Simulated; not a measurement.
Reactions of BH₅OSn, SMILES `[BH2][SnH2][OH]`.

Computed with an electronic-structure code on PBE0-D4/def2-TZVP structures; ΔE is electronic, products minus reactants. CCSD(T)/CBS adds triple-zeta CCSD(T) − MP2 to the extrapolated MP2 energy (def2 sets, frozen cores). This one scheme is used for every species. Double bonds are as drawn, so ΔE can hold a change between cis and trans. Functionals use def2-TZVPP. No spin–orbit coupling; open shells (•) take unrestricted orbitals. Elements past krypton have def2 core potentials. For Br, Ga, Sn outer-core shells are correlated without core-valence functions, which leaves a few kJ/mol of doubt a bond. Scalar relativity is left out up to krypton. One conformer a species, not always the lowest. Close contacts that the SMILES don't draw, and that count in the energies: Cl···B 2.10 Å in `[BH2][SnH2][CH2]Cl`.

```
                                                                                reaction  CCSD(T)/CBS(def2) (eV)
                                            `[BH2][SnH2][OH]` → `[BH2]`• + `[OH][SnH2]`•                    3.31
                                 `[BH2][SnH2][OH]` + `CC(O)F` → `BOC(C)F` + `[OH][SnH3]`                   -1.51
`[BH2][SnH2][OH]` + `[OH][Ga]([Cl])[O][SiH3]` → `B[O][Ga]([Cl])[O][SiH3]` + `[OH][SnH3]`                   -1.46
                                           `[BH2][SnH2][OH]` + H₂O → `BO` + `[OH][SnH3]`                   -1.54
                     `[BH2][SnH2][OH]` + `NC/C(O)=C\F` → `B/C=C(\O)CN` + `[OH][SnH2][F]`                       ?
                                      `[BH2][SnH2][OH]` + NH₃ → `[BH2][SnH2][NH2]` + H₂O                       ?
                                      `[BH2][SnH2][OH]` + CH₃OH → `C[O][SnH2][OH]` + BH₃                   -0.33
                                        `[BH2][SnH2][OH]` + HBr → `[OH][SnH2][Br]` + BH₃                   -1.27
       `[BH2][SnH2][OH]` + `C[NH][SnH2][SiH3]` → `C[NH][SnH2][OH]` + `[BH2][SnH2][SiH3]`                   -0.22
                                  `[BH2][SnH2][OH]` + `CCl` → `[BH2][SnH2][CH2]Cl` + H₂O                       ?
```

(1) Fill in the missing values. (Estimate.)

Largest T1 diagnostic: 0.017, for `[OH][SnH2]`•.

Answers

(1) The calculation gave: `[BH2][SnH2][OH]` + `NC/C(O)=C\F` → `B/C=C(\O)CN` + `[OH][SnH2][F]`: -2.07 eV; `[BH2][SnH2][OH]` + NH₃ → `[BH2][SnH2][NH2]` + H₂O: +0.25 eV; `[BH2][SnH2][OH]` + `CCl` → `[BH2][SnH2][CH2]Cl` + H₂O: +0.24 eV.

Wall times of runs on species here (2 to 14 atoms): PBE0-D4/def2-TZVPP single point (25 runs), 0.2 to 10 s each on 2 to 4 threads, plus one NVIDIA H100 GPU for one of the runs; CCSD(T)/def2-TZVPP single point (25 runs), 0.3 s to 18 min each on 2 to 4 threads, plus one NVIDIA H100 GPU for 5 of the runs; PBE0-D4/def2-TZVP relaxation (25 runs), 0.8 to 64 s each on 2 to 4 threads, plus one NVIDIA H100 GPU for 3 of the runs; PBE0-D4/def2-TZVP vibrational analysis (19 runs), 0.8 s to 3.9 min each on 2 to 4 threads, plus one NVIDIA H100 GPU for one of the runs. They ran on various AMD EPYC, Arm Neoverse and Intel Xeon processors (where recorded). Some hosts and some GPUs were shared with other jobs. The program was a development build.
